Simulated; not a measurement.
Po, 84 electrons, occupied as [Hg] 6p4.

Calculated with a radial shooting solver on a logarithmic mesh with Libxc functionals: scalar-relativistic Kohn-Sham, AM05, spin-polarised, spherical densities, point nucleus; open shells are filled with parallel spins first (spin-orbit coupling, left out, can overturn this in heavy ions).

Energy parts (hartree):
part                       energy
total                 -22181.5285
kinetic                25257.8336
electron-nucleus      -55535.9927
Hartree                 8488.3114
exchange-correlation    -391.6808

Orbitals (lengths in bohr, moments of r in powers of bohr; r(90%) holds 90 % of the orbital's charge):
\begin{tabular}{lrrrrr}
orbital & occ. & eigenvalue (hartree) & r(90%) & <r^2> & <1/r> \\ \hline
1s up & 1 & -3425.868 & 0.0285 & 0.0003355 & 105.3 \\
1s down & 1 & -3425.867 & 0.0285 & 0.0003355 & 105.3 \\
2s up & 1 & -618.3539 & 0.102 & 0.005074 & 24.74 \\
2s down & 1 & -618.3534 & 0.102 & 0.005074 & 24.74 \\
2p up & 3 & -527.4427 & 0.0975 & 0.004361 & 21.53 \\
2p down & 3 & -527.4419 & 0.0975 & 0.004361 & 21.53 \\
3s up & 1 & -150.0584 & 0.248 & 0.03260 & 9.163 \\
3s down & 1 & -150.0577 & 0.248 & 0.03260 & 9.163 \\
3p up & 3 & -124.1895 & 0.256 & 0.03398 & 8.237 \\
3p down & 3 & -124.1888 & 0.256 & 0.03398 & 8.237 \\
3d up & 5 & -98.63192 & 0.240 & 0.02816 & 7.717 \\
3d down & 5 & -98.63124 & 0.240 & 0.02816 & 7.717 \\
4s up & 1 & -34.86845 & 0.530 & 0.1546 & 3.960 \\
4s down & 1 & -34.86741 & 0.530 & 0.1546 & 3.960 \\
4p up & 3 & -26.39579 & 0.573 & 0.1778 & 3.545 \\
4p down & 3 & -26.39465 & 0.573 & 0.1778 & 3.545 \\
4d up & 5 & -16.85065 & 0.616 & 0.1981 & 3.192 \\
4d down & 5 & -16.84935 & 0.616 & 0.1981 & 3.193 \\
4f up & 7 & -6.36457 & 0.677 & 0.2191 & 2.814 \\
4f down & 7 & -6.36312 & 0.677 & 0.2191 & 2.814 \\
5s up & 1 & -6.31640 & 1.15 & 0.7323 & 1.696 \\
5s down & 1 & -6.31361 & 1.15 & 0.7323 & 1.696 \\
5p up & 3 & -3.89838 & 1.32 & 0.9550 & 1.456 \\
5p down & 3 & -3.89564 & 1.32 & 0.9539 & 1.456 \\
5d up & 5 & -1.22074 & 1.76 & 1.602 & 1.116 \\
5d down & 5 & -1.21320 & 1.75 & 1.582 & 1.121 \\
6s up & 1 & -0.63826 & 3.00 & 4.783 & 0.6248 \\
6s down & 1 & -0.59962 & 2.98 & 4.719 & 0.6320 \\
6p up & 3 & -0.22359 & 4.18 & 8.931 & 0.4549 \\
6p down & 1 & -0.17952 & 4.34 & 9.469 & 0.4489 \\
\end{tabular}

The highest occupied level is 6p down at -4.885 eV. Spin moment in Bohr magnetons: 2. The density falls to 0.001 e/bohr^3 at r = 4.71 bohr.

Cost: the calculation behind this took 0.4 s on one thread of Intel Xeon Platinum 8375C. The host was shared, so the time is rough.
